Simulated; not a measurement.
Problem. Successive ionisation energies (eV) of one element, from differences of total energies of ions in their ground configurations, starting at charge 88: 29943, 30423, 30903, 31382, 36205, 36637, 144461, 146184. Method: scalar-relativistic Kohn-Sham, PBE, spin-unpolarised, spherical densities, point nucleus; computed with a radial shooting solver on a logarithmic mesh with Libxc functionals. Which element is it?

Solution. Curium (Z = 96). The first species listed is Cm88+ in [He] 2s2 2p4, the last Cm95+ in 1s1.

Cost: 8 timed runs behind this needed 0.03 to 0.06 s of wall time each (median 0.04 s), on one thread (processor not recorded).
